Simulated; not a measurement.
Consider the redistribution: `BB(C)CCl` + `C[O][AlH][Cl]` → `BB(C)Cl` + `C[O][AlH][CH2]Cl`.

Isolated molecules relaxed with PBE0-D4/def2-TZVP; ΔE leaves out vibrations. CBS: MP2 limit from def2 TZ/QZ plus the TZ coupled-cluster correction, frozen cores. Functionals use def2-TZVPP. B3LYP here is the variant with VWN-RPA as its local correlation; programs differ in this. Each species was taken in one conformer, which may not be the lowest. Close contacts that the SMILES don't draw, and that count in the energies: Cl···Al 2.55 Å in `C[O][AlH][CH2]Cl`.

Task: Is it downhill or uphill in electronic energy at CCSD(T)/CBS, and by how much? (Estimate.)

Result: Computed: Uphill: ΔE = +0.83 eV.

Task: What do these levels give: r2SCAN-D4, PBE0-D4, B3LYP-D4, ωB97M-V, B2PLYP, PBE0, B3LYP, MP2/def2-TZVPP, MP2/def2-QZVPP, HF/CBS(def2), MP2/CBS(def2), CCSD/CBS(def2)? (Estimate.)

Result: The calculation gave: r2SCAN-D4 0.80, PBE0-D4 0.80, B3LYP-D4 0.82, ωB97M-V 0.82, B2PLYP 0.83, PBE0 0.80, B3LYP 0.83, MP2/def2-TZVPP 0.83, MP2/def2-QZVPP 0.84, HF/CBS(def2) 0.95, MP2/CBS(def2) 0.85, CCSD/CBS(def2) 0.87 eV.

Largest T1 diagnostic among the species: 0.011.

In def2-TZVPP, CCSD(T) changes the Hartree–Fock value by −0.14 eV (the triples alone add −0.04 eV) and MP2 changes it by −0.13 eV. From PBE to PBE0 (25 % exact exchange), in def2-TZVPP and without D4, ΔE moves by +0.06 eV.

Wall-clock times of runs on species here (8 to 12 atoms): PBE0-D4/def2-TZVPP single point (4 runs), 2.5 to 3.6 s each; B97M-V/def2-TZVPP single point (3 runs), 7.5 to 10 s each; MP2/def2-QZVPP single point (4 runs), 14 to 27 s each; PBE0-D4/def2-TZVP vibrational analysis (3 runs), 91 s to 3.1 min each. They ran on 2 to 4 threads of Arm Neoverse V1 or Intel Xeon Platinum 8259CL (where recorded). Some hosts were shared, and the program was a development build.
